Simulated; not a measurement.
Species: Ac4+. Configuration: [Hg] 6p5. All-electron calculation, Dirac Kohn-Sham, LDA (Slater exchange, Perdew-Wang correlation), spin-unpolarised, spherical densities, finite nucleus; open shells fill j = l - 1/2 first; Fermi nuclear charge, rms radius 5.6697 fm. Program: a radial shooting solver on a logarithmic mesh with Libxc functionals.

X-ray form factor f0, the Fourier transform of the density (f0(0) = 85):

| sin(theta)/lambda (1/angstrom) | f0 (electrons) |
|---|---|
| 0.05 | 84.163 |
| 0.1 | 81.820 |
| 0.15 | 78.406 |
| 0.2 | 74.440 |
| 0.25 | 70.366 |
| 0.3 | 66.460 |
| 0.4 | 59.523 |
| 0.5 | 53.643 |
| 0.6 | 48.543 |
| 0.8 | 40.221 |
| 1 | 33.903 |
| 1.25 | 27.789 |
| 1.5 | 23.014 |
| 2 | 16.903 |

Run time: the calculation behind this needed 0.22 s of wall time on one thread (processor not recorded).
